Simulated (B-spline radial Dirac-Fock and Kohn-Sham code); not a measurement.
## Binding energies of At⁷⁰⁺ at several levels of theory

System: At⁷⁰⁺, 1s2 2s2 2p6 3s2 3p3.

The density-functional columns are spherical, spin-unpolarised Dirac-Kohn-Sham results without Breit or QED terms: −ε is minus the orbital energy of the initial state and ΔSCF the difference of two total energies. The reference in the last column comes from Dirac-Fock (average of configuration) total-energy differences with a finite nucleus, the Breit interaction including its frequency dependence, and self-energy and vacuum-polarisation corrections. All numbers are from a B-spline atomic structure program, in eV; a selection of levels is shown. For the 1s level of heavy atoms much of the gap between ΔSCF and the reference is the Breit and QED part, -555.3 eV here; for other levels the error of the functional can be larger.

```csv
level,LDA −ε,LDA ΔSCF,Dirac-Fock
K (1s),101804.8,102547.7,101997.1
L1 (2s),23263.7,23446.3,23467.6
L3 (2p3/2),20034.0,20225.4,20191.1
M1 (3s),9343.2,9418.3,9406.3
"M2,3 (3p)",8655.9,8731.9,8714.3
```

Values without a named source are computed, but for edge energies of neutral atoms, which are taken from tables.
